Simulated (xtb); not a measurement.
xtb input:

```bash
xtb mol.xyz --gfn 1 --opt tight --chrg 0 --uhf 0
```
mol.xyz:
```
3

Y     -0.00000000    -0.00000000    -0.38613944
O      0.00000000     0.00000000     1.56699291
H      0.00000000     0.00000000     2.52349477
```

**Question.** What final total energy does it print?

**Answer.** -6.16898 Eh (GFN1-xTB).
